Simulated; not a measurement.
## Nudged elastic band run: C₃H₅NOSn

Input file:

```yaml
crystal:
  periodic: [false, false, false]
  atoms:
    - { symbol: C, position_ang: [-0.979573, -0.116496, 0.813297] }
    - { symbol: C, position_ang: [0.422486, -0.469883, 0.476937] }
    - { symbol: C, position_ang: [1.216427, -1.163701, 1.485461] }
    - { symbol: "N", position_ang: [1.83451, -1.710991, 2.298661] }
    - { symbol: O, position_ang: [0.949065, -0.231956, -0.603616] }
    - { symbol: Sn, position_ang: [0.061747, 0.504666, -2.630914] }
    - { symbol: H, position_ang: [-1.209491, 0.872409, 0.379583] }
    - { symbol: H, position_ang: [-1.645807, -0.84244, 0.311012] }
    - { symbol: H, position_ang: [-1.174736, -0.144972, 1.892692] }
    - { symbol: H, position_ang: [1.481922, 1.556276, -2.715971] }
    - { symbol: H, position_ang: [-0.891251, 1.689987, -1.686742] }
basis:
  gaussian: { orbitals: def2-SVP }
hamiltonian:
  xc: pbe0
neb:
  order_check: false
  images: 9
  f_tol: 0.05
  max_iterations: 26
  final_atoms:
    - { symbol: C, position_ang: [-0.97763353, 0.15300908, 0.78890123] }
    - { symbol: C, position_ang: [0.22602521, -0.19618898, -0.04835749] }
    - { symbol: C, position_ang: [1.12462105, -1.15001797, 0.54431846] }
    - { symbol: "N", position_ang: [1.86621598, -1.92535381, 0.99230432] }
    - { symbol: O, position_ang: [0.93637397, 1.00519714, -0.47342912] }
    - { symbol: Sn, position_ang: [0.18813127, -0.33763243, -2.31766011] }
    - { symbol: H, position_ang: [-1.61047815, 0.87273317, 0.25185457] }
    - { symbol: H, position_ang: [-1.57439434, -0.74988349, 0.98412236] }
    - { symbol: H, position_ang: [-0.68507441, 0.59161216, 1.75884773] }
    - { symbol: H, position_ang: [1.84663169, 0.99740169, -0.14690187] }
    - { symbol: H, position_ang: [-1.27511973, 0.68202242, -2.31360008] }
  initial_path:
    images:
      - { positions_ang: [[-0.979573, -0.116496, 0.813297], [0.422486, -0.469883, 0.476937], [1.216427, -1.163701, 1.485461], [1.83451, -1.710991, 2.298661], [0.949065, -0.231956, -0.603616], [0.061747, 0.504666, -2.630914], [-1.209491, 0.872409, 0.379583], [-1.645807, -0.84244, 0.311012], [-1.174736, -0.144972, 1.892692], [1.481922, 1.556276, -2.715971], [-0.891251, 1.689987, -1.686742]] }
      - { positions_ang: [[-0.9924985, -0.10240866, 0.81953256], [0.39274422, -0.40913462, 0.41627178], [1.20514131, -1.16280023, 1.3316869], [1.865604, -1.76031937, 2.07043411], [0.93829171, 0.01547745, -0.50453878], [0.13299421, 0.44309943, -2.48625974], [-1.29312929, 0.86283874, 0.37300093], [-1.64151454, -0.85962586, 0.39223083], [-1.12972267, -0.06329405, 1.90312602], [1.46091421, 1.3845542, -2.42125227], [-0.87352564, 1.59451196, -1.87383234]] }
      - { positions_ang: [[-1.00542401, -0.08832131, 0.82576811], [0.36300243, -0.34838624, 0.35560656], [1.19385561, -1.16189945, 1.17791279], [1.89669799, -1.80964773, 1.84220723], [0.92751842, 0.2629109, -0.40546156], [0.20424143, 0.38153286, -2.34160547], [-1.37676759, 0.85326848, 0.36641885], [-1.63722208, -0.87681173, 0.47344965], [-1.08470934, 0.0183839, 1.91356005], [1.43990641, 1.2128324, -2.12653355], [-0.85580028, 1.49903692, -2.06092267]] }
      - { positions_ang: [[-1.01834951, -0.07423397, 0.83200367], [0.33326065, -0.28763785, 0.29494134], [1.18256992, -1.16099868, 1.02413869], [1.92779199, -1.8589761, 1.61398034], [0.91674513, 0.51034435, -0.30638434], [0.27548864, 0.31996629, -2.19695121], [-1.46040588, 0.84369821, 0.35983678], [-1.63292962, -0.89399759, 0.55466848], [-1.03969601, 0.10006185, 1.92399407], [1.41889862, 1.0411106, -1.83181482], [-0.83807492, 1.40356188, -2.24801301]] }
      - { positions_ang: [[-1.03127502, -0.06014662, 0.83823923], [0.30351886, -0.22688947, 0.23427612], [1.17128423, -1.1600979, 0.87036459], [1.95888598, -1.90830447, 1.38575346], [0.90597184, 0.7577778, -0.20730713], [0.34673586, 0.25839972, -2.05229694], [-1.54404417, 0.83412795, 0.35325471], [-1.62863716, -0.91118345, 0.63588731], [-0.99468268, 0.1817398, 1.93442809], [1.39789082, 0.8693888, -1.53709609], [-0.82034956, 1.30808684, -2.43510334]] }
      - { positions_ang: [[-1.04420052, -0.04605928, 0.84447478], [0.27377708, -0.16614109, 0.1736109], [1.15999853, -1.15919713, 0.71659049], [1.98997998, -1.95763283, 1.15752657], [0.89519854, 1.00521125, -0.10822991], [0.41798307, 0.19683315, -1.90764268], [-1.62768246, 0.82455769, 0.34667263], [-1.6243447, -0.92836932, 0.71710613], [-0.94966935, 0.26341776, 1.94486212], [1.37688303, 0.697667, -1.24237736], [-0.8026242, 1.2126118, -2.62219368]] }
      - { positions_ang: [[-1.03088712, -0.0062456, 0.83336007], [0.2642267, -0.17215067, 0.12921722], [1.15292304, -1.1573613, 0.68213608], [1.96522718, -1.95117703, 1.12448212], [0.90343363, 1.00520843, -0.18126975], [0.37201271, 0.08994003, -1.98964616], [-1.6242416, 0.83419279, 0.32770902], [-1.61435463, -0.89267215, 0.77050938], [-0.89675036, 0.32905664, 1.90765924], [1.47083276, 0.75761394, -1.02328227], [-0.8971233, 1.10649392, -2.56047496]] }
      - { positions_ang: [[-1.01757373, 0.03356807, 0.82224536], [0.25467633, -0.17816024, 0.08482355], [1.14584754, -1.15552546, 0.64768168], [1.94047438, -1.94472123, 1.09143767], [0.91166871, 1.0052056, -0.25430959], [0.32604235, -0.01695308, -2.07164965], [-1.62080074, 0.84382788, 0.30874541], [-1.60436456, -0.85697498, 0.82391263], [-0.84383137, 0.39469552, 1.87045636], [1.56478249, 0.81756088, -0.80418717], [-0.99162241, 1.00037605, -2.49875624]] }
      - { positions_ang: [[-1.00426033, 0.07338174, 0.81113065], [0.24512595, -0.18416982, 0.04042987], [1.13877204, -1.15368963, 0.61322727], [1.91572158, -1.93826542, 1.05839322], [0.9199038, 1.00520278, -0.32734943], [0.28007199, -0.1238462, -2.15365314], [-1.61735988, 0.85346298, 0.2897818], [-1.59437448, -0.82127782, 0.87731587], [-0.79091239, 0.4603344, 1.83325349], [1.65873223, 0.87750782, -0.58509207], [-1.08612152, 0.89425817, -2.43703752]] }
      - { positions_ang: [[-0.99094693, 0.11319541, 0.80001594], [0.23557558, -0.1901794, -0.00396381], [1.13169655, -1.1518538, 0.57877287], [1.89096878, -1.93180962, 1.02534877], [0.92813888, 1.00519996, -0.40038928], [0.23410163, -0.23073931, -2.23565663], [-1.61391901, 0.86309808, 0.27081819], [-1.58438441, -0.78558065, 0.93071912], [-0.7379934, 0.52597328, 1.79605061], [1.75268196, 0.93745476, -0.36599697], [-1.18062062, 0.78814029, -2.3753188]] }
      - { positions_ang: [[-0.97763353, 0.15300908, 0.78890123], [0.22602521, -0.19618898, -0.04835749], [1.12462105, -1.15001797, 0.54431846], [1.86621598, -1.92535381, 0.99230432], [0.93637397, 1.00519714, -0.47342912], [0.18813127, -0.33763243, -2.31766011], [-1.61047815, 0.87273317, 0.25185457], [-1.57439434, -0.74988349, 0.98412236], [-0.68507441, 0.59161216, 1.75884773], [1.84663169, 0.99740169, -0.14690187], [-1.27511973, 0.68202242, -2.31360008]] }
```

Run as:

```bash
$ dft run input.yaml --threads 2 --pin off --max-ram 3072MiB --backend cpu --events-out ev --progress --plain --runs-dir out
```

Output, in part (warnings, iteration lines, the closing report on the highest movable image, with atoms numbered from 0):

```
NEB end point (image 0): max|allowed force component| = 1.863e-2 eV/Å (the criterion of neb.relax_end_points is 1.000e-2)
NEB end point (image 10): max|allowed force component| = 1.175e-2 eV/Å (the criterion of neb.relax_end_points is 1.000e-2)
NEB iter   1: max|band force component| = 1.619e1 eV/Å  barrier→ = 5.9001 eV  barrier← = 6.2246 eV  Δτ_max = 0.2000 Å  (325 SCF iters)
NEB iter   2: max|band force component| = 4.067e0 eV/Å  barrier→ = 2.2456 eV  barrier← = 2.5702 eV  Δτ_max = 0.1997 Å  (325 SCF iters)
NEB iter   3: max|band force component| = 2.178e0 eV/Å  barrier→ = 1.8922 eV  barrier← = 2.2168 eV  Δτ_max = 0.1983 Å  (309 SCF iters)
NEB iter   4: max|band force component| = 2.433e0 eV/Å  barrier→ = 1.7003 eV  barrier← = 2.0249 eV  Δτ_max = 0.1001 Å  (315 SCF iters)
NEB iter   5: max|band force component| = 1.758e0 eV/Å  barrier→ = 1.4973 eV  barrier← = 1.8219 eV  Δτ_max = 0.0999 Å  (305 SCF iters)
NEB iter   6: max|band force component| = 1.441e0 eV/Å  barrier→ = 1.8045 eV  barrier← = 2.1291 eV  Δτ_max = 0.1024 Å  (306 SCF iters)
NEB iter   7: max|band force component| = 1.720e0 eV/Å  barrier→ = 1.8097 eV  barrier← = 2.1343 eV  Δτ_max = 0.1002 Å  (311 SCF iters)
NEB iter   8: max|band force component| = 1.365e0 eV/Å  barrier→ = 1.6597 eV  barrier← = 1.9842 eV  Δτ_max = 0.0996 Å  (303 SCF iters)
NEB iter   9: max|band force component| = 1.278e0 eV/Å  barrier→ = 1.4152 eV  barrier← = 1.7398 eV  Δτ_max = 0.0992 Å  (305 SCF iters)
NEB iter  10: max|band force component| = 7.107e-1 eV/Å  barrier→ = 1.1786 eV  barrier← = 1.5032 eV  Δτ_max = 0.1009 Å  (296 SCF iters)
NEB iter  11: max|band force component| = 6.331e-1 eV/Å  barrier→ = 1.3627 eV  barrier← = 1.6873 eV  Δτ_max = 0.0994 Å  (301 SCF iters)
NEB iter  12: max|band force component| = 6.365e-1 eV/Å  barrier→ = 1.5358 eV  barrier← = 1.8604 eV  Δτ_max = 0.0503 Å  (300 SCF iters)
NEB iter  13: max|band force component| = 6.338e-1 eV/Å  barrier→ = 1.4948 eV  barrier← = 1.8194 eV  CI = image 7  Δτ_max = 0.0501 Å  (296 SCF iters)
NEB iter  14: max|band force component| = 6.060e-1 eV/Å  barrier→ = 1.4697 eV  barrier← = 1.7942 eV  CI = image 7  Δτ_max = 0.1003 Å  (305 SCF iters)
NEB iter  15: max|band force component| = 3.848e-1 eV/Å  barrier→ = 1.4380 eV  barrier← = 1.7626 eV  CI = image 7  Δτ_max = 0.1002 Å  (304 SCF iters)
NEB iter  16: max|band force component| = 3.337e-1 eV/Å  barrier→ = 1.4159 eV  barrier← = 1.7404 eV  CI = image 7  Δτ_max = 0.0816 Å  (295 SCF iters)
NEB iter  17: max|band force component| = 2.509e-1 eV/Å  barrier→ = 1.4073 eV  barrier← = 1.7319 eV  CI = image 7  Δτ_max = 0.0540 Å  (296 SCF iters)
NEB iter  18: max|band force component| = 1.312e-1 eV/Å  barrier→ = 1.4055 eV  barrier← = 1.7301 eV  CI = image 7  Δτ_max = 0.0700 Å  (286 SCF iters)
NEB iter  19: max|band force component| = 1.960e-1 eV/Å  barrier→ = 1.4046 eV  barrier← = 1.7292 eV  CI = image 7  Δτ_max = 0.0352 Å  (304 SCF iters)
NEB iter  20: max|band force component| = 1.593e-1 eV/Å  barrier→ = 1.4044 eV  barrier← = 1.7290 eV  CI = image 7  Δτ_max = 0.0351 Å  (275 SCF iters)
NEB iter  21: max|band force component| = 1.253e-1 eV/Å  barrier→ = 1.4043 eV  barrier← = 1.7289 eV  CI = image 7  Δτ_max = 0.0351 Å  (265 SCF iters)
NEB iter  22: max|band force component| = 1.030e-1 eV/Å  barrier→ = 1.4043 eV  barrier← = 1.7288 eV  CI = image 7  Δτ_max = 0.0352 Å  (266 SCF iters)
NEB iter  23: max|band force component| = 1.718e-1 eV/Å  barrier→ = 1.4042 eV  barrier← = 1.7288 eV  CI = image 7  Δτ_max = 0.0175 Å  (256 SCF iters)
NEB iter  24: max|band force component| = 2.135e-1 eV/Å  barrier→ = 1.4042 eV  barrier← = 1.7288 eV  CI = image 7  Δτ_max = 0.0088 Å  (253 SCF iters)
NEB iter  25: max|band force component| = 9.632e-2 eV/Å  barrier→ = 1.4042 eV  barrier← = 1.7288 eV  CI = image 7  Δτ_max = 0.0176 Å  (244 SCF iters)
NEB iter  26: max|band force component| = 4.871e-2 eV/Å  barrier→ = 1.4042 eV  barrier← = 1.7288 eV  CI = image 7  Δτ_max = 0.0000 Å  (509 SCF iters)
Total energy: -12544.91362720 eV, -461.0170725516 hartree
Atom 0 at    -1.028680     0.048254     0.803012 Å, force    -0.000469     0.000093     0.000220 eV/Å
Atom 1 at     0.385461    -0.081942     0.283061 Å, force     0.000412    -0.000881     0.000119 eV/Å
Atom 2 at     1.170582    -1.203268     0.762204 Å, force     0.000126     0.001560     0.000015 eV/Å
Atom 3 at     1.792333    -2.100155     1.157422 Å, force    -0.000251    -0.000474    -0.000124 eV/Å
Atom 4 at     1.034891     1.012632    -0.027057 Å, force     0.000475    -0.000297    -0.000047 eV/Å
Atom 5 at     0.351069    -0.057071    -2.119570 Å, force    -0.000155    -0.000025    -0.000129 eV/Å
Atom 6 at    -1.579775     0.803394     0.224410 Å, force    -0.000070     0.000122    -0.000206 eV/Å
Atom 7 at    -1.569430    -0.906653     0.766193 Å, force    -0.000018    -0.000230    -0.000126 eV/Å
Atom 8 at    -0.994376     0.385987     1.852801 Å, force     0.000003     0.000010     0.000252 eV/Å
Atom 9 at     1.586552     1.076130    -1.367380 Å, force    -0.000143     0.000170     0.000021 eV/Å
Atom 10 at    -1.083330     0.965590    -2.314696 Å, force     0.000090    -0.000049     0.000004 eV/Å
Dipole moment:    -0.569063     0.229865    -0.543899 e Å
```

The forces met the threshold. A vibrational analysis at the climbing image gives one clearly imaginary mode, 1318i cm⁻¹: a first-order saddle point. The orbitals stay closed-shell, which can raise the energy where a bond breaks towards radicals; this wasn't checked here.

Final band (atoms are numbered from 1 in the order of the input):

```tsv
image	path coordinate (Å)	energy (kcal/mol)	Sn6–H10 (Å)	C2–Sn6 (Å)	O5–H10 (Å)
0	0.00	0.0	1.77	3.28	2.82
1	0.67	0.3	1.77	3.34	2.83
2	1.33	1.8	1.77	3.38	2.90
3	2.00	5.1	1.77	3.33	2.94
4	2.67	9.6	1.77	3.19	2.95
5	3.34	11.7	1.76	2.83	2.75
6	4.01	17.7	1.75	2.62	2.18
7	4.67	32.4	1.84	2.40	1.45
8	5.24	5.2	2.24	2.28	0.99
9	5.81	-4.7	2.64	2.27	0.97
10	6.37	-7.5	3.04	2.27	0.97
```

Run time: 19 min on 2 threads of Arm Neoverse V1, on a shared host, peak memory 0.34 GiB.
